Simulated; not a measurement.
`C[SiH2][S][Zn][F]` + `FCC1=CC1` → `[F][Zn][C]1=CC1` + `C[SiH2]SCF`  (formal exchange of groups at a Zn–S bond)

Isolated molecules relaxed with PBE0-D4/def2-TZVP; ΔE leaves out vibrations. CCSD(T)/CBS is the MP2 limit (def2-TZVPP, def2-QZVPP) plus CCSD(T) − MP2 in def2-TZVPP, frozen cores. Functionals use def2-TZVPP. Scalar relativity is left out up to krypton. One conformer a species, not always the lowest.

```json
{"species": "`C[SiH2][S][Zn][F]`", "ωB97X-V energy (Eh)": "-2607.91057"}
{"species": "`FCC1=CC1`", "ωB97X-V energy (Eh)": "-255.19775"}
{"species": "`[F][Zn][C]1=CC1`", "ωB97X-V energy (Eh)": "-1995.15628"}
{"species": "`C[SiH2]SCF`", "ωB97X-V energy (Eh)": "-867.91597"}
```

**Question.** Work out ΔE.

**Answer.** ΔE = (-1995.15628) + (-867.91597) − (-2607.91057) − (-255.19775) = 0.03607 Eh = +94.7 kJ/mol. CCSD(T)/CBS gives +100.5 kJ/mol.

Largest T1 diagnostic among the species: 0.015.

From PBE to PBE0 (25 % exact exchange), in def2-TZVPP and without D4, ΔE moves by +9.1 kJ/mol. In def2-TZVPP, CCSD(T) changes the Hartree–Fock value by −25.4 kJ/mol (the triples alone add −4.0 kJ/mol) and MP2 by −25.5 kJ/mol.

Wall-clock times of runs on species here (8 to 12 atoms): PBE0-D4/def2-TZVPP single point (4 runs), 2 to 4.8 s each; CCSD(T)/def2-TZVPP single point (2 runs), 2.5 to 3.3 min each. They ran on 2 to 4 threads of various Arm Neoverse and Intel Xeon processors. The hosts were shared, so the times are rough. The program was a development build.
